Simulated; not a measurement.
Reactions of C2H10N2Si (`CN[SiH2]CN`).

Program: an electronic-structure code. Geometries: PBE0-D4/def2-TZVP. ΔE: electronic, gas phase. CCSD(T)/CBS adds triple-zeta CCSD(T) − MP2 to the extrapolated MP2 energy (def2 sets, frozen cores). This one scheme is used for every species, atoms too. DFT in def2-TZVPP. No spin–orbit coupling; open shells (•) take unrestricted orbitals. Spin–orbit coupling would lower the free atoms: a little for C, Si. One conformer a species, not always the lowest.

```tsv
reaction	r2SCAN-D4 (kJ/mol)	ωB97X-V (kJ/mol)	CCSD(T)/CBS(def2) (kJ/mol)
`CN[SiH2]CN` + H₂S → `NC[SiH2]S` + CH₃NH₂	-14	-10	-11
`CN[SiH2]CN` → 2 C• + 10 H• + 2 N• + Si•	5291	5340	5313
`CN[SiH2]CN` + `C=N` → `C=N[SiH2]NC` + CH₃NH₂	-60	-57	-58
`CN[SiH2]CN` + `OBCl` → `NCB(O)Cl` + `CN[SiH3]`	-3	-3	-1
`CN[SiH2]CN` → `NC[SiH3]` + `C=N`	179	179	173
`CN[SiH2]CN` + H₂ → `NC[SiH3]` + CH₃NH₂	32	29	31
`CN[SiH2]CN` + `[SiH3]S` → `NC[SiH2]S[SiH3]` + CH₃NH₂	-24	-17	-20
`CN[SiH2]CN` + NH₃ → `NC[SiH2]N` + CH₃NH₂	-1	0	1
`CN[SiH2]CN` + H₂O → `CN[SiH2]O` + CH₃NH₂	-119	-117	-115
`CN[SiH2]CN` → `[CH2]` (triplet) + `CN[SiH2]N`	299	337	321
```

Largest T1 diagnostic: 0.012, for `OBCl`.

Wall-clock times of runs on species here: PBE0-D4/def2-TZVP vibrational analysis (14 runs), 0.15 s to 2.8 min each. They ran on 2 to 4 threads of various AMD EPYC and Arm Neoverse processors (where recorded). Some shared hosts; development build.
